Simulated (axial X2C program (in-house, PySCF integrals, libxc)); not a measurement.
Curves of FmNC from open-shell CI on f12 s1

Computed with an in-house all-electron X2C program for linear molecules (integrals from PySCF): two-component X2C with atomic mean-field Coulomb and Gaunt terms, basis Fm dyall-v3z, N dyall-av3z, C dyall-v3z (cores contracted in-house). Orbitals come from Hartree–Fock averaged over the configuration Fm f12 s1; CI then distributes these electrons over the f, s shells of Fm.

Scan along the Fm–N bond with NC moving as one mass, its bond held at 1.170 Å; masses Fm 257.095 u, N 14.003 u, C 12.000 u. Energies in cm⁻¹ from the lowest point; levels are followed by energy order within each Ω. Lowest level at 2.340 Å: 100% f12 s1.

| R (Å) | (1)Ω=1/2 | (1)Ω=3/2 | (1)Ω=5/2 | (1)Ω=7/2 | (1)Ω=9/2 |
| --- | --- | --- | --- | --- | --- |
| 2.176 | 1154 | 1190 | 1292 | 1508 | 1888 |
| 2.258 | 237 | 279 | 388 | 608 | 982 |
| 2.340 | 0 | 45 | 158 | 376 | 736 |
| 2.434 | 327 | 375 | 487 | 697 | 1038 |
| 2.527 | 1085 | 1132 | 1242 | 1442 | 1760 |
| 2.632 | 2273 | 2319 | 2424 | 2611 | 2901 |
| 2.761 | 4006 | 4050 | 4147 | 4316 | 4573 |

Fit the curves (1)Ω=1/2, (1)Ω=3/2, (1)Ω=5/2, (1)Ω=7/2, (1)Ω=9/2 near their minima.

From the open-shell CI curves, Te from the lowest:

```
   level  Te (cm⁻¹)  Re (Å)  ωe (cm⁻¹)
(1)Ω=1/2          0   2.334      326.8
(1)Ω=3/2         45   2.333      326.4
(1)Ω=5/2        158   2.333      325.6
(1)Ω=7/2        376   2.334      323.8
(1)Ω=9/2        737   2.336      320.7
```

Without dynamic correlation distances can be off by several hundredths of an Å (long for ionic bonds, short for multiple bonds) and the wavenumbers are rough.

The 5 lowest curves are shown; the next is (2)Ω=1/2, from 797 cm⁻¹.

There is no dynamic correlation: spin–orbit spacings and, for f shells, spacings inside one term are the most reliable numbers, splittings between terms come out too wide, and energies between configurations are not reliable, so the lowest level need not be the ground state of the molecule. At most 4 roots were kept for each Ω > 0 (twice that for Ω = 0) within 2.2 eV of the lowest, so higher up levels can be missing between those listed; levels with Ω > 0 are doubly degenerate and listed once, Ω = 0 levels singly. The molecule was held linear; bending was not examined.

Run times: 9 timed runs behind this (inputs of 3 atoms) took 3.3 to 72 s of wall time each (median 5.1 s), on one thread of AMD EPYC 9R45 (Zen 5). The hosts were shared with other jobs, which can slow a run.
